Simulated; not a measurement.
A set of 12 reactions (ligand exchange), with CCSD(T)/CBS values in kJ/mol:

```json
{"reaction": "`N[Si@H](O)N[Si@@H](N)F` + CH₃OH → `CO[SiH](N)O` + `N[SiH](N)F`", "ΔE": "-30.2"}
{"reaction": "`[SH][Cd][Cl]` + HCl → `[Cl][Cd][Cl]` + H₂S", "ΔE": "-25.3"}
{"reaction": "`CB([SiH3])Cl` + `C=N` → `C=NB(C)[SiH3]` + HCl", "ΔE": "-19.6"}
{"reaction": "`[F][In]([SH])[SH]` + NH₃ → `[NH2][In]([F])[SH]` + H₂S", "ΔE": "78.2"}
{"reaction": "`B[NH][AlH][Cl]` + HCl → `[Cl][AlH][Cl]` + `BN`", "ΔE": "-87.5"}
{"reaction": "`C[SiH2][SiH](N)O` + HCl → `N[SiH](O)Cl` + `C[SiH3]`", "ΔE": "-126.0"}
{"reaction": "`Cl[SiH2]O[SiH](Cl)Cl` + `F[Si](S)(Cl)Cl` → `F[Si](Cl)(Cl)S[SiH2]Cl` + `O[SiH](Cl)Cl`", "ΔE": "50.6"}
{"reaction": "`Cl[SiH2]I` + CH₃SH → `CS[SiH2]I` + HCl", "ΔE": "26.3"}
{"reaction": "`NBC1C=C1` + `[SiH3][SeH]` → `NB[Se][SiH3]` + `C1=CC1`", "ΔE": "-53.9"}
{"reaction": "`O[SiH2]O[SiH]1C=C1` + HCl → `Cl[SiH]1C=C1` + `O[SiH2]O`", "ΔE": "13.4"}
{"reaction": "`C[Si@H](O)N[Si@@H](O)F` + `C[SiH](O)O` → `C[Si@H](O)O[Si@@H](O)F` + `C[SiH](N)O`", "ΔE": "-53.2"}
{"reaction": "`C#[C][AlH][CH2]C` + H–F → `C#[C][AlH][F]` + `CC`", "ΔE": "-200.5"}
```

Gas-phase electronic energies from the program, PBE0-D4/def2-TZVP geometries. CCSD(T)/CBS is the MP2 limit (def2-TZVPP, def2-QZVPP) plus CCSD(T) − MP2 in def2-TZVPP, frozen cores. This one scheme is used for every species. Functionals use def2-TZVPP. B3LYP here is the variant with VWN-RPA as its local correlation; programs differ in this. Elements past krypton have def2 core potentials. For Cd, I, In, Se outer-core shells are correlated without core-valence functions, which leaves a few kJ/mol of doubt a bond. Scalar relativity is left out up to krypton. One conformer a species, not always the lowest. Close contacts that the SMILES don't draw, and that count in the energies: H···Al 1.99 Å in `B[NH][AlH][Cl]`.

(1) Give the mean, mean absolute and largest difference (level minus CCSD(T)/CBS, kJ/mol) for: PBE-D4, PBE0-D4, B3LYP-D4, ωB97X-V, ωB97M-V, B2PLYP, PBE, HF/def2-TZVPP, SCS-MP2/def2-TZVPP, CCSD/def2-TZVPP, CCSD(T)/def2-TZVPP, SCS-MP2/def2-QZVPP, MP2/CBS(def2), CCSD/CBS(def2). (Best estimate.)

The largest T1 diagnostic in the set is 0.015, for `[NH2][In]([F])[SH]` (customary mark 0.02).

CCSD(T)/CBS is a level of theory with its own doubt, and the functionals carry their triple-zeta basis error, so these figures describe this set and don't rank the functionals.

## Answers

(1) Computed: 
| level | mean | mean absolute | largest |
| --- | --- | --- | --- |
| PBE-D4 | 0.0 | 8.8 | -17.9 |
| PBE0-D4 | 0.2 | 5.9 | -11.6 |
| B3LYP-D4 | -1.0 | 3.3 | -13.1 |
| ωB97X-V | -0.3 | 2.1 | -4.1 |
| ωB97M-V | -0.4 | 2.2 | -5.6 |
| B2PLYP | -1.8 | 4.4 | -11.2 |
| PBE | -0.8 | 6.9 | -16.4 |
| HF/def2-TZVPP | -2.9 | 16.9 | -26.5 |
| SCS-MP2/def2-TZVPP | -0.5 | 3.1 | -7.5 |
| CCSD/def2-TZVPP | 0.8 | 2.7 | 8.6 |
| CCSD(T)/def2-TZVPP | 1.0 | 1.5 | 3.8 |
| SCS-MP2/def2-QZVPP | -1.2 | 3.2 | -8.9 |
| MP2/CBS(def2) | -1.7 | 3.0 | -9.2 |
| CCSD/CBS(def2) | -0.2 | 2.6 | 4.8 |

Wall times of runs on species here (2 to 15 atoms): PBE0-D4/def2-TZVPP single point (42 runs), 0.15 to 10 s each on 2 to 4 threads, plus one NVIDIA H100 GPU for 5 of the runs; B3LYP-D4/def2-TZVPP single point (42 runs), 0.25 to 10 s each on 2 to 4 threads, plus one NVIDIA H100 GPU for 5 of the runs; wB97X-V/def2-TZVPP single point (42 runs), 0.4 to 15 s each on 2 to 4 threads, plus one NVIDIA H100 GPU for 5 of the runs; CCSD(T)/def2-TZVPP single point (42 runs), 0.25 s to 9.9 min each on 2 to 4 threads, plus one NVIDIA H100 GPU for 8 of the runs; CCSD(T)/def2-QZVPP single point (13 runs), 0.75 s to 4.8 min each on 2 to 4 threads, plus one NVIDIA H100 GPU for 3 of the runs; PBE0-D4/def2-TZVP vibrational analysis (29 runs), 1.2 s to 7.9 min each on 2 to 4 threads. They ran on various AMD EPYC, Arm Neoverse and Intel Xeon processors (where recorded). Some hosts and some GPUs were shared, and the program was a development build.
